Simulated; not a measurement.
Results of a calculation; reference values are marked as such.
Nd3+, 57 electrons, occupied as [Xe] 4f3. Level of theory: scalar-relativistic Kohn-Sham, B86b exchange with PBE correlation, spin-polarised, spherical densities, point nucleus; open shells are filled with parallel spins first (spin-orbit coupling, left out, can overturn this in heavy ions) (a radial shooting solver on a logarithmic mesh with Libxc functionals).

Local quantities along the radius. ELF = 1/(1 + alpha^2) is the electron localisation function; alpha = (tau - tau_W)/tau_unif compares the Pauli kinetic energy density with that of the uniform gas (summed over spins); -r V(r) is the screened charge that the Kohn-Sham potential of spin up presents (atomic units). tau is taken from the large components.

| r (bohr) | ELF | alpha | -r V(r) |
|---|---|---|---|
| 0.0009604 | 0.999 | 0.02383 | 59.74 |
| 0.001109 | 0.999 | 0.02395 | 59.69 |
| 0.001271 | 0.999 | 0.02420 | 59.63 |
| 0.001456 | 0.999 | 0.02461 | 59.57 |
| 0.001681 | 0.999 | 0.02523 | 59.49 |
| 0.001926 | 0.999 | 0.02604 | 59.41 |
| 0.002225 | 0.999 | 0.02717 | 59.31 |
| 0.002549 | 0.999 | 0.02856 | 59.20 |
| 0.00292 | 0.999 | 0.03032 | 59.08 |
| 0.003372 | 0.999 | 0.03271 | 58.92 |
| 0.003864 | 0.999 | 0.03561 | 58.76 |
| 0.004426 | 0.998 | 0.03931 | 58.57 |
| 0.005112 | 0.998 | 0.04441 | 58.35 |
| 0.005857 | 0.997 | 0.05074 | 58.10 |
| 0.00671 | 0.997 | 0.05915 | 57.83 |
| 0.007749 | 0.995 | 0.07126 | 57.49 |
| 0.008878 | 0.992 | 0.08715 | 57.14 |
| 0.01025 | 0.988 | 0.1111 | 56.71 |
| 0.01175 | 0.980 | 0.1440 | 56.25 |
| 0.01346 | 0.964 | 0.1924 | 55.74 |
| 0.01554 | 0.932 | 0.2704 | 55.14 |
| 0.01781 | 0.872 | 0.3829 | 54.50 |
| 0.0204 | 0.768 | 0.5503 | 53.80 |
| 0.02356 | 0.609 | 0.8015 | 52.96 |
| 0.02699 | 0.456 | 1.091 | 52.08 |
| 0.03093 | 0.355 | 1.349 | 51.12 |
| 0.03572 | 0.324 | 1.443 | 50.00 |
| 0.04092 | 0.370 | 1.305 | 48.85 |
| 0.04726 | 0.484 | 1.033 | 47.54 |
| 0.05414 | 0.612 | 0.7964 | 46.20 |
| 0.06203 | 0.707 | 0.6440 | 44.74 |
| 0.07164 | 0.746 | 0.5828 | 43.08 |
| 0.08207 | 0.720 | 0.6236 | 41.39 |
| 0.09403 | 0.621 | 0.7817 | 39.59 |
| 0.1086 | 0.458 | 1.087 | 37.58 |
| 0.1244 | 0.348 | 1.370 | 35.59 |
| 0.1437 | 0.355 | 1.347 | 33.42 |
| 0.1646 | 0.480 | 1.041 | 31.36 |
| 0.1886 | 0.639 | 0.7514 | 29.27 |
| 0.2178 | 0.740 | 0.5932 | 27.01 |
| 0.2495 | 0.744 | 0.5862 | 24.89 |
| 0.2859 | 0.629 | 0.7674 | 22.79 |
| 0.3302 | 0.359 | 1.335 | 20.59 |
| 0.3783 | 0.209 | 1.948 | 18.53 |
| 0.4334 | 0.290 | 1.565 | 16.65 |
| 0.5005 | 0.568 | 0.8721 | 14.75 |
| 0.5734 | 0.727 | 0.6135 | 12.99 |
| 0.6622 | 0.736 | 0.5997 | 11.25 |
| 0.7587 | 0.634 | 0.7592 | 9.762 |
| 0.8692 | 0.449 | 1.107 | 8.464 |
| 1.004 | 0.302 | 1.520 | 7.296 |
| 1.15 | 0.319 | 1.462 | 6.409 |
| 1.318 | 0.483 | 1.036 | 5.705 |
| 1.522 | 0.669 | 0.7035 | 5.095 |
| 1.743 | 0.738 | 0.5953 | 4.623 |
| 1.997 | 0.712 | 0.6361 | 4.239 |
| 2.307 | 0.582 | 0.8473 | 3.914 |
| 2.643 | 0.365 | 1.320 | 3.696 |
| 3.052 | 0.137 | 2.507 | 3.554 |
| 3.497 | 0.032 | 5.460 | 3.446 |
| 4.006 | 0.005 | 14.38 | 3.334 |
| 4.627 | 0.000 | 50.87 | 3.224 |
| 5.301 | 0.000 | 214.9 | 3.142 |

On this mesh the ELF has minima near r = 0.036, 0.12, 0.38, 1.0 bohr, which separate the shells, and maxima near 0.072 (0.75), 0.25 (0.74), 0.66 (0.74), 1.7 (0.74).

Run time: the run behind this took 0.42 s on one thread (processor not recorded).
